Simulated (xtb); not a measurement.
C8H12, triplet, geometry from GFN2-xTB (a higher spin typed on purpose: for a closed-shell molecule this is an excited state). Base run: GFN2-xTB (xtb).

Geometry (Å):
```xyz
20

C     -0.7083    -1.7145    -0.2001
C      0.7063    -1.7160    -0.1941
C      1.5179    -0.5949    -0.5929
C      1.5141     0.5917     0.6057
C      0.7083     1.7145     0.2001
C     -0.7063     1.7160     0.1941
C     -1.5179     0.5949     0.5929
C     -1.5141    -0.5917    -0.6057
H     -1.1996    -2.5091     0.3443
H      1.1913    -2.5117     0.3544
H      1.1572    -0.0945    -1.4869
H      2.5616    -0.8699    -0.7173
H      2.5573     0.8644     0.7389
H      1.1448     0.0920     1.4966
H      1.1996     2.5091    -0.3443
H     -1.1913     2.5117    -0.3544
H     -1.1572     0.0945     1.4869
H     -2.5616     0.8699     0.7173
H     -1.1448    -0.0920    -1.4966
H     -2.5573    -0.8644    -0.7389
```
Charge 0, spin multiplicity 3.
All else is at xtb's defaults.
Base energy -23.05501 Eh.

The base run was repeated with changes; each row names its change, and settings that it needs were set with it.

```
change                         ΔE vs base (kcal/mol)  SCF cycles
-----------------------------  ---------------------  ----------
base                                           0.000           9
charge = 2; multiplicity = 3                   652.7          11
charge = 0; multiplicity = 7                   383.4           9
charge = 1; multiplicity = 2                   219.0           9
charge = -1; multiplicity = 2                 -153.9           9
charge = 1; multiplicity = 4                   309.9          10
charge = 0; multiplicity = 1                   -63.3           8
charge = 0; multiplicity = 5                   123.4           9
```

All states are at the same geometry, so the differences are vertical. In GFN-xTB differences between charges lack an empirical shift and aren't ionisation energies, and spin states lack spin polarisation.
